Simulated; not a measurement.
A set of 12 reactions (group exchange), with CCSD(T)/CBS values in kJ/mol:

```json
{"reaction": "`O[SiH2]CBS` + CH₄ → `CBC[SiH2]O` + H₂S", "ΔE": "93.1"}
{"reaction": "`B1N[SiH2]1` + `OC(S)S` → `S[SiH]1BN1` + `OCS`", "ΔE": "-106.3"}
{"reaction": "`F[Si]1([SeH])CO1` + `FC1C[SiH2]1` → `FC1([SeH])C[SiH2]1` + `F[SiH]1CO1`", "ΔE": "94.7"}
{"reaction": "`CB(F)[SiH2]O` + `FCC(F)Cl` → `CB(Cl)[SiH2]O` + `FCC(F)F`", "ΔE": "33.9"}
{"reaction": "`OBB[SiH3]` + `CCC` → `BBO` + `CC(C)[SiH3]`", "ΔE": "5.0"}
{"reaction": "`COC(=O)C(F)(F)C(F)(F)F` + `CF` → `FCC(F)(F)C(F)(F)F` + `COC=O`", "ΔE": "-19.3"}
{"reaction": "`C[SiH](C)[SiH2]Cl` + `C=CF` → `C=C(F)[SiH2]Cl` + `C[SiH2]C`", "ΔE": "4.4"}
{"reaction": "`[OH][Sn]([OH])([OH])[Br]` + CH₄ → `[CH3][Sn]([OH])([OH])[OH]` + HBr", "ΔE": "105.4"}
{"reaction": "`BOC(B)O` + GeH₄ → `B[CH](O)[GeH3]` + `BO`", "ΔE": "-72.9"}
{"reaction": "`N[SiH2]P` + `C1N[SiH2]1` → `P[SiH]1CN1` + `N[SiH3]`", "ΔE": "-5.3"}
{"reaction": "`[CH3][GeH]([F])[Br]` + SiH₄ → `[CH3][GeH]([F])[SiH3]` + HBr", "ΔE": "81.1"}
{"reaction": "`[CH3][GeH]([NH2])[SH]` + SiH₄ → `[CH3][GeH]([SiH3])[SH]` + NH₃", "ΔE": "-8.3"}
```

Isolated molecules relaxed with PBE0-D4/def2-TZVP; ΔE leaves out vibrations. CCSD(T)/CBS is the MP2 limit (def2-TZVPP, def2-QZVPP) plus CCSD(T) − MP2 in def2-TZVPP, frozen cores. This one scheme is used for every species. Functionals use def2-TZVPP. B3LYP here is the variant with VWN-RPA as its local correlation; programs differ in this. Elements past krypton have def2 core potentials. For Br, Ge, Se, Sn outer-core shells are correlated without core-valence functions, which leaves a few kJ/mol of doubt a bond. Scalar relativity is left out up to krypton. One conformer a species, not always the lowest. Close contacts that the SMILES don't draw, and that count in the energies: B···O 1.72 Å in `BOC(B)O`.

**Question.** Give the mean, mean absolute and largest difference (level minus CCSD(T)/CBS, kJ/mol) for: PBE-D4, r2SCAN-D4, B3LYP-D4, ωB97X-V, ωB97M-V, PBE, r2SCAN, PBE0, B3LYP, SCS-MP2/def2-TZVPP, CCSD(T)/def2-TZVPP, MP2/def2-QZVPP, SCS-MP2/def2-QZVPP, CCSD/CBS(def2). (Estimate.)

**Answer.** Computed: 
| level | mean | mean absolute | largest |
| --- | --- | --- | --- |
| PBE-D4 | 1.2 | 5.5 | -13.0 |
| r2SCAN-D4 | 2.4 | 3.6 | 7.9 |
| B3LYP-D4 | 2.0 | 2.3 | 6.1 |
| ωB97X-V | 1.8 | 2.6 | 14.8 |
| ωB97M-V | 0.6 | 2.2 | 7.0 |
| PBE | 1.2 | 4.7 | 16.0 |
| r2SCAN | 2.4 | 3.4 | 8.9 |
| PBE0 | 1.1 | 4.0 | 11.9 |
| B3LYP | 2.1 | 2.8 | 9.6 |
| SCS-MP2/def2-TZVPP | 0.6 | 4.2 | 10.9 |
| CCSD(T)/def2-TZVPP | 0.1 | 2.0 | -6.4 |
| MP2/def2-QZVPP | -0.2 | 3.4 | 7.9 |
| SCS-MP2/def2-QZVPP | 0.6 | 3.6 | 9.1 |
| CCSD/CBS(def2) | -0.1 | 1.5 | -3.7 |

The largest T1 diagnostic in the set is 0.015, for `COC=O` (customary mark 0.02).

CCSD(T)/CBS is a level of theory with its own doubt, and the functionals carry their triple-zeta basis error, so these figures describe this set and don't rank the functionals.

Wall times of runs on species here (2 to 14 atoms): PBE-D4/def2-TZVPP single point (45 runs), 0.2 to 8.5 s each on 2 to 4 threads, plus one NVIDIA H100 GPU for 3 of the runs; B3LYP-D4/def2-TZVPP single point (45 runs), 0.25 to 18 s each on 2 to 4 threads, plus one NVIDIA H100 GPU for 3 of the runs; wB97X-V/def2-TZVPP single point (45 runs), 0.45 to 24 s each on 2 to 4 threads, plus one NVIDIA H100 GPU for 3 of the runs; CCSD(T)/def2-QZVPP single point (9 runs), 4.8 to 49 s each on 2 to 4 threads; PBE0-D4/def2-TZVP relaxation (45 runs), 0.6 s to 2.4 min each on 2 to 4 threads, plus one NVIDIA H100 GPU for 3 of the runs; PBE0-D4/def2-TZVP vibrational analysis (37 runs), 1.7 s to 6.7 min each on 2 to 4 threads, plus one NVIDIA H100 GPU for 2 of the runs. They ran on various AMD EPYC, Arm Neoverse and Intel Xeon processors (where recorded). Some hosts and some GPUs were shared, so the times are rough. The program was a development build.
